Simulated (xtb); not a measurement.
C2H5Si, charge +1, singlet, geometry from GFN2-xTB (a state made from the parent by changing its charge). Base run: GFN2-xTB (xtb 6.7.1).

xtb was given this input:
```
$ xtb mol.xyz --gfn 2 --chrg 1 --json

# file mol.xyz
8

C      1.81682195    -0.10454548     0.18698269
Si     0.09157273    -0.00740598     0.00564795
C     -1.75334357     0.10492097    -0.17445794
H      2.28077069    -0.81557719     0.85973539
H      2.48707962     0.52866294    -0.38161051
H     -2.06899649     1.14429443    -0.33153157
H     -2.10498145    -0.49009214    -1.02813856
H     -2.25676100    -0.26585735     0.72732560
```

Each row names what was changed in the base input (with any setting that the change needs).

| change | ΔE vs base (kJ/mol) | HOMO-LUMO gap (eV) | SCF cycles |
|---|---|---|---|
| base | 0.00 | 2.66 | 14 |
| alpb = methanol | -218.2 | 2.69 | 15 |
| etemp = 10000 | -90.1 | 2.90 | 14 |
| acc = 1000 | 0.00 | 2.66 | 11 |

ALPB and GBSA are two models with their own fitted parameters for each solvent, which aren't always the measured dielectric constant.
